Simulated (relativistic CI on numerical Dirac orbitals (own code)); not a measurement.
# Calculated levels, Rf35+

These numbers are calculated, not measured: Dirac-Coulomb-Breit CI, KLI orbitals optimised for each configuration, QED by a radiative potential, unscaled Slater integrals (own radial code, finite nucleus).

Configurations in the expansion (outside the closed core [Kr] 4d10 4f14): 5s²5p⁶5d, 5s²5p⁶5f, 5s²5p⁵5d², 5s²5p⁶5g, 5s²5p⁶6s, 5s²5p⁵5d5f, 5s5p⁶5d², 5s²5p⁶6p, 5s²5p⁵5d5g, 5s5p⁶5d5f, 5s²5p⁶6d, 5s²5p⁵5d6s, 5p⁶5d³, 5p⁵5d⁴, 5p⁵5d³5f. Double excitations out of closed p, d and f shells are left out; levels of such configurations are missing from the list, as are those of other unlisted configurations, and high levels can miss mixing partners. These lack a partner that the ground configuration has and come out too high: 5s²5p⁵5d5g, 5s²5p⁵5d6s.

The lowest level is 5s²5p⁶5d ²D3/2, with 100 % of that term; Hund's rules for 5s²5p⁶5d give ²D with J = 3/2, in agreement.

```
No.  Configuration  Term     J  E (cm⁻¹)    %  Next component (%)  Landé g
  1       5s²5p⁶5d    ²D   3/2         0  100                        0.796
  2       5s²5p⁶5d    ²D   5/2    210535  100                        1.197
  3      5s²5p⁵5d²   ⁴D°   3/2   1103282   39              25 ⁴F°    0.971
  4      5s²5p⁵5d²   ⁴D°   1/2   1110850   83              15 ²P°    0.145
  5      5s²5p⁵5d²   ⁴F°   5/2   1126461   34              24 ²D°    1.016
  6      5s²5p⁵5d²   ²G°   7/2   1135872   34              30 ⁴G°    1.024
  7      5s²5p⁵5d²   ²P°   3/2   1184669   31              23 ⁴P°    1.336
  8      5s²5p⁵5d²   ⁴D°   5/2   1295548   47              24 ⁴P°    1.298
  9      5s²5p⁵5d²   ⁴G°   9/2   1315529   69              18 ²G°    1.175
 10      5s²5p⁵5d²   ⁴F°   7/2   1319714   40              37 ⁴D°    1.263
 11      5s²5p⁵5d²   ⁴D°   3/2   1333009   45              35 ²D°    1.095
 12      5s²5p⁵5d²   ⁴P°   5/2   1335072   37              36 ²F°    1.200
 13      5s²5p⁵5d²   ²H°  11/2   1342501   69              31 ⁴G°    1.144
 14      5s²5p⁵5d²   ²G°   7/2   1348109   45              31 ²F°    1.068
 15      5s²5p⁵5d²   ²S°   1/2   1360368   33              31 ⁴P°    1.632
 16      5s²5p⁵5d²   ²F°   7/2   1375967   33              29 ²G°    1.147
 17      5s²5p⁵5d²   ⁴D°   5/2   1379375   44              41 ²D°    1.237
 18      5s²5p⁵5d²   ⁴S°   3/2   1386915   35              30 ²D°    1.438
 19      5s²5p⁵5d²   ²G°   9/2   1393124   63              19 ²H°    1.105
 20      5s²5p⁵5d²   ²F°   5/2   1443603   67     19 5s²5p⁶5f ²F°    0.871
 21      5s²5p⁵5d²   ²D°   3/2   1477489   43              27 ⁴F°    0.864
 22      5s²5p⁵5d²   ²P°   1/2   1517699   75              18 ⁴D°    0.667
 23      5s²5p⁵5d²   ⁴G°  11/2   1525388   69              31 ²H°    1.214
 24      5s²5p⁵5d²   ²D°   5/2   1542048   53              19 ²F°    1.212
 25      5s²5p⁵5d²   ²F°   7/2   1546458   46              35 ⁴D°    1.224
 26      5s²5p⁵5d²   ⁴F°   9/2   1556068   47              44 ²G°    1.196
 27      5s²5p⁵5d²   ²P°   1/2   1581461   57              29 ²S°    1.122
 28      5s²5p⁵5d²   ²F°   7/2   1617153   41              28 ⁴D°    1.180
 29      5s²5p⁵5d²   ²P°   3/2   1640224   58              22 ²D°    1.280
 30       5s²5p⁶5f   ²F°   5/2   1705369   37    37 5s²5p⁵5d² ²D°    1.039
```

Energies count from the lowest computed level; ° marks odd parity.

The mean weight of the leading LS term, summed over parents, in these 30 levels is 52 %, and that of the leading jj configuration (from the same eigenvectors) 94 %, so jj coupling describes them better and the LS labels are nominal.

At this charge energies of transitions that change n are usually good to better than 1 %, and those within a shell (Δn = 0) to a few per cent.

LS names give the leading component of a level, which can be under half, so a name can repeat, a term be missing and a line seem to break the LS rules.

The calculation behind this needed 1.5 s of wall time on one thread of Intel Xeon 6975P-C (Granite Rapids). The host was shared with other jobs, which can slow a run.
